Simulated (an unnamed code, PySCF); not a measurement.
System: Cs, net charge 0, doublet state.

Quantity: electron affinity (to the singlet state of charge -1; a negative value means that the extra electron is unbound and the number depends on the basis; each state is the SCF solution reached for its spin; for the singlet the Hartree-Fock reference is unstable and T1 is 0.040), in eV. Valence correlation only, unless marked. Open shells are spin-unrestricted. Spin-orbit coupling is left out. The frozen core is the preceding noble-gas configuration, with the filled d and f shells of earlier blocks. The outer core of K, Ca and their heavier congeners is not correlated, a term that matters for these elements. In def2 rows, elements after Kr have scalar-relativistic effective core potentials. Anions need diffuse functions: def2-D sets add few. 

```csv
level,program,electron affinity (eV)
SVWN5/def2-TZVPD,unnamed code,?
PBE/def2-TZVPD,unnamed code,?
r2SCAN/def2-TZVPD,unnamed code,0.36
B3LYP/def2-TZVPD,unnamed code,0.46
PBE0/def2-TZVPD,unnamed code,0.44
M06-2X/def2-TZVPD,PySCF,0.58
wB97X-V/def2-TZVPD,unnamed code,?
wB97X/def2-TZVPD,unnamed code,?
SCS-MP2/def2-SVPD,unnamed code,0.26
SCS-MP2/def2-TZVPPD,unnamed code,0.28
SCS-MP2/def2-QZVPPD,unnamed code,0.32
CCSD/def2-SVPD,unnamed code,0.40
CCSD/def2-TZVPPD,unnamed code,0.41
```

Question: What belongs in the gaps?

Answer: 
- SVWN5/def2-TZVPD, electron affinity (eV): 0.55
- PBE/def2-TZVPD, electron affinity (eV): 0.48
- wB97X-V/def2-TZVPD, electron affinity (eV): 0.35
- wB97X/def2-TZVPD, electron affinity (eV): 0.60

The unnamed code is a quantum-chemistry and plane-wave program.
